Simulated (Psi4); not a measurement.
HF2 (SMILES F.[F-]), charge -1, singlet, at a GFN2-xTB geometry (a gas-phase anion, which may not be bound at this level). Base run: HF/6-31G (Psi4).

The Psi4 input:
```
memory 2 GB

molecule mol {
-1 1
  F    -0.000000   -0.000000   -1.140698
  H     0.000000    0.000000    0.000000
  F     0.000000    0.000000    1.140698
}

set basis 6-31g
set reference rhf

energy('scf')
print_variables()
```

The base run was repeated with changes; each row names its change, and settings that it needs were set with it.

| change | ΔE vs base (µEh) | SCF cycles | basis functions |
|---|---|---|---|
| base | 0.0 | 7 | 20 |
| puream = false | 0.0 | 7 | 20 |
| scf_type = disk_df | 0.0 | 7 | 20 |
| guess = sadno | 0.0 | 7 | 20 |
| e_convergence = 1e-8 | 0.0 | 7 | 20 |
| guess = sapgau | 0.0 | 7 | 20 |
| guess = core | 0.0 | 9 | 20 |
| scf_initial_accelerator = ediis | 0.0 | 7 | 20 |
| level_shift = 1.0 | 0.0 | 7 | 20 |
| scf_type = mem_df | 0.0 | 7 | 20 |
| scf_type = out_of_core | -47.6 | 7 | 20 |
| d_convergence = 1e-4 | 0.0 | 5 | 20 |
| guess = gwh | 0.0 | 8 | 20 |

A gas-phase anion may not be bound at this level; its values then depend on the basis.
